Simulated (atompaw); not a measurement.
## Te (Z = 52): PAW (atompaw) pseudisation with LDA (PW92), scalar-relativistic reference atom.

The input file (atompaw 4.2.0.5):

```
Te 52
LDA-PW scalarrelativistic loggrid 1500 logderivrange -10 5 376
5 5 4 0 0 0
5 1 4
0 0 0
c
c
c
c
v
c
c
v
v
c
v
2
2.05 2.05 1.85 1.40
y
-0.6
n
n
y
-2
n
custom polynom2 7 10 vanderbiltortho sinc
3 0.5 ultrasoft
2.05
2.05
1.20
1.35
0.85
2.05
PWSCFOUT
UPFDX 0.0125d0 UPFXMIN -7.d0 UPFZMESH 52.d0
END
```

Command:

```bash
atompaw < Te.input > Te.log
```

The program printed (summary file):

```
Completed calculations for Te (AE)

 Exchange-correlation type: LDA, Perdew-Wang correlation

 Radial integration grid is logarithmic
 r0 =   1.6774151E-04 h =   8.7225585E-03   n =      1500 rmax =   8.0000000E+01

 Scalar relativistic calculation

 AEatom converged in  29 iterations
   nz     =  52.00
   delta  =       4.239910718967E-15

 All Electron Orbital energies:
  n  l      occupancy      energy
  1  0      2.0000000E+00 -2.3220752E+03
  2  0      2.0000000E+00 -3.5616075E+02
  3  0      2.0000000E+00 -7.0839352E+01
  4  0      2.0000000E+00 -1.2053431E+01
  5  0      2.0000000E+00 -1.1287636E+00
  2  1      6.0000000E+00 -3.1990650E+02
  3  1      6.0000000E+00 -5.9053525E+01
  4  1      6.0000000E+00 -8.3933169E+00
  5  1      4.0000000E+00 -4.4915811E-01
  3  2      1.0000000E+01 -4.1181012E+01
  4  2      1.0000000E+01 -3.0649366E+00

 Total energy
   Total                    :   -13577.69734323438934

 ---
 Completed calculations for Te (SC)

 Exchange-correlation type: LDA, Perdew-Wang correlation

 Radial integration grid is logarithmic
 r0 =   1.6774151E-04 h =   8.7225585E-03   n =      1500 rmax =   8.0000000E+01

 Scalar relativistic calculation

 SCatom converged in   5 iterations
   nz     =  52.00
   delta  =       8.027740951456E-16

 Valence Electron Orbital energies:
  n  l      occupancy      energy
   5  0      2.0000000E+00 -1.1287636E+00
   4  1      6.0000000E+00 -8.3933169E+00
   5  1      4.0000000E+00 -4.4915812E-01
   4  2      1.0000000E+01 -3.0649366E+00

 Total energy
   Total                    :   -13577.69734325225545
   Valence                  :     -723.59586612790736

 PAW parameters:
       lmax =            2
         rc =    2.0512972705125461
        irc =         1080
   rc_shape =    2.0512972705125461
    rc_vloc =    1.8636110494803002
    rc_core =    1.4096834545561199
   Vloc: Non norm-conserving form with l= 3;e=   5.0000E-01
   Projector type: improved polynomial pseudization + Vanderbilt ortho.
   Sinc^2 compensation charge shape zeroed at rc

 Number of basis functions     6
 No.   n  nodes  l      Energy         Cp coeff         Occ
  1    5    4    0   -0.1128764E+01  0.2773824E+03  0.2000000E+01
  2  999    5    0   -0.6000000E+00  0.9310825E+02  0.0000000E+00
  3    4    2    1   -0.8393317E+01 -0.1138802E+01  0.6000000E+01
  4    5    3    1   -0.4491581E+00  0.7291589E+01  0.4000000E+01
  5    4    1    2   -0.3064937E+01 -0.9010994E-02  0.1000000E+02
  6  999    2    2   -0.2000000E+01  0.1519572E+02  0.0000000E+00

 Eigenvalues of overlap operator (in the basis of projectors):
    1        4.17029519E-02
    2        5.51495764E-02
    3        1.61281703E+00
    4        1.13155201E+03
    5        4.22908501E+03
    6        4.38102955E+06

 Orbital leakage outside PAW augmentation regions
   orb  is_core?  %out_of_sphere
   1 0    T           0.00
   2 0    T          -0.00
   3 0    T           0.00
   4 0    T           0.03
   5 0    F          46.41
   2 1    T           0.00
   3 1    T           0.00
   4 1    F           0.13
   5 1    F          70.41
   3 2    T           0.00
   4 2    F           1.61

 Summary of PAW energies
   Total valence energy     :   -723.37001047832678
   Smooth energy            :   1045.91205613181364
   One center               :  -1769.28206661014042
   Smooth kinetic           :   1158.73162013806177
   Vloc energy              :    -90.60314456070041
   Smooth exch-corr         :    -30.71621047001971
   One-center xc            :   -308.96190896311805
```

A Bessel basis up to 400 Ry misses an occupied level by 1.13 Ry, so cutoffs were not judged. Note: ghost state, extra bound levels that the all-electron valence spectrum of the same l lacks: s at -397.2 eV (other channels not judged).

The run took about 6.6 s on one core of a shared server CPU.
